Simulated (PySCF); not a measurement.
Al(Cl)(OH)2(NH3) (AlClH5NO2), SMILES N.[OH][Al]([OH])[Cl] (of its parts, which are bonded in the computed structure), neutral, multiplicity 1. Atoms are numbered in the order given.

```xyz
10

Al    -0.2707    -0.2596     0.0000
Cl     1.8430     0.1269     0.0000
O     -0.9440    -0.7668     1.5029
H     -0.6437    -1.5246     2.0093
O     -0.9440    -0.7668    -1.5029
H     -0.6437    -1.5246    -2.0093
N     -1.0941     1.5594     0.0000
H     -1.6806     1.6546    -0.8326
H     -1.6806     1.6546     0.8326
H     -0.4021     2.3111     0.0000
```

Geometry optimised at r2SCAN-D4/def2-SVP. The structure was generated by enumeration; whether it is a known compound was not checked. One conformer was computed; it need not be the lowest.

All values below come from PBE0/pcSseg-1 run with PySCF.

GIAO shieldings, no solvent; atoms alike by connectivity are averaged. δ = σ(ref) − σ: ³⁵Cl against HCl (σ = 945.9 ppm); ¹⁷O against H2O (σ = 334.2 ppm); ¹H against TMS (σ = 31.56 ppm); ¹⁵N against NH3 (σ = 267.4 ppm), references at their B3LYP-D3(BJ)/def2-TZVP geometries, non-relativistic (without spin–orbit terms, shifts of atoms bonded to Cl or Br come out too high).

```tsv
nucleus	atoms	count	δ (ppm)
³⁵Cl	Cl2	1	-52.4
¹⁷O	O3, O5	2	31.2
¹H	H8, H9, H10	3	2.43
¹H	H4, H6	2	1.22
¹⁵N	N7	1	36.3
```
